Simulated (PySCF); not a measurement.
Computed shifts of a molecule C2H9FOSi2, PBE/pcSseg-1 (PySCF), GIAO, gas phase, atoms alike by connectivity averaged where their shifts nearly agree, in ppm (number of nuclei): ¹³C: 68.3 (1), 16.6 (1). ²⁹Si: -9.8 (1), -74.7 (1). ¹⁹F: -245.1 (1). ¹H: 5.65 (2), 4.58 (1), 4.24 (1), 4.11 (1), 3.83 (1), 1.44 (2), 0.77 (1). References: ¹⁷O against H2O (σ = 334.3 ppm); ¹³C against TMS (σ = 182.0 ppm); ²⁹Si against TMS (σ = 335.4 ppm); ¹⁹F against CFCl3 (σ = 133.6 ppm); ¹H against TMS (σ = 31.49 ppm), references at their B3LYP-D3(BJ)/def2-TZVP geometries, non-relativistic. Geometry optimised at B3LYP-D3(BJ)/def2-SVP. Other conformers were not sampled.

Task: Identify the compound among the candidates.
A) OC[Si@H](F)C[SiH3]
B) OCC[SiH2][SiH2]F
C) C[Si@H](F)CO[SiH3]
D) OCC(F)([SiH3])[SiH3]

Result: B, OCC[SiH2][SiH2]F
